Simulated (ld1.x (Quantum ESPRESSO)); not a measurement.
**Rn: RRKJ pseudisation with LDA (PZ), fully relativistic reference atom.**

radon, norm-conserving RRKJ (Kleinman–Bylander form), made with ld1.x (Quantum ESPRESSO) 7.5 (LDA (PZ), fully relativistic). Core [Xe] 4f14 5d10, reference 6s2 6p3 (charge +3). Waves: 6s (bound): rc 1.25 bohr; 6p (bound): rc 1.80 bohr; 6d channel at -0.15 Ry: rc 1.50 bohr. Local part: all-electron potential smoothed inside 1.60 bohr (lloc = -1). Core correction: none. rho0 = 0.01.

Open shells are filled in proportion to 2j + 1 (rel_dist='average').

Q: Does the generator finish with these settings?

A: No. ld1.x (Quantum ESPRESSO) 7.5 stopped with "compute_chi: n is too large": the Bessel-function wave could not be built (negative determinant in compute_phi), and the routine for χ then failed on it.

Timing: the run behind this lasted 0.12 s of wall time on one thread (processor not recorded).
